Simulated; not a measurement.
**Question.** Predict a relaxed structure of ZrCp*H3 (C10H18Zr), charge 0, singlet, at r2SCAN-D4/def2-SVP.

**Answer.** 
```xyz
29

Zr   -1.328    1.116   -0.651
C     2.166    1.664   -0.250
C     1.042    0.688   -0.078
C     0.280    0.486    1.117
C     0.367    1.346    2.338
C    -0.574   -0.641    0.919
C    -1.482   -1.274    1.929
C    -0.344   -1.141   -0.408
C    -0.983   -2.366   -0.985
C     0.651   -0.318   -1.019
C     1.193   -0.444   -2.408
H     3.119    1.213    0.084
H     2.006    2.579    0.337
H     2.290    1.963   -1.301
H    -0.442    1.126    3.049
H     0.308    2.419    2.085
H     1.328    1.195    2.860
H    -2.416   -1.633    1.472
H    -0.991   -2.147    2.396
H    -1.757   -0.572    2.727
H    -2.048   -2.439   -0.717
H    -0.488   -3.277   -0.603
H    -0.920   -2.380   -2.081
H     0.607   -1.151   -3.011
H     2.239   -0.798   -2.391
H     1.194    0.525   -2.934
H    -2.559    1.310    0.754
H    -2.027    0.245   -2.160
H    -0.433    2.708   -1.068
```
Point group Cs (tolerance 0.1 Å). The metal has 8 neighbours: C 2.48 Å, C 2.47 Å, C 2.47 Å, C 2.47 Å, C 2.47 Å, H 1.88 Å, H 1.88 Å, H 1.87 Å. This is one stationary point.

In the def2 sets Zr takes a core potential; there is no spin–orbit coupling.

The r2SCAN-D4/def2-SVP relaxation behind this (29 atoms in its input) took 36 s (wall time) on one NVIDIA H100 GPU, with 2 threads of AMD EPYC 7R13. The command was `dft run in.yaml --threads 2 --pin off --events-out ev --progress --plain --max-ram 32768MiB --backend cuda --devices 0, --max-vram 18GiB`. The host and GPU were shared, and the program was a development build.
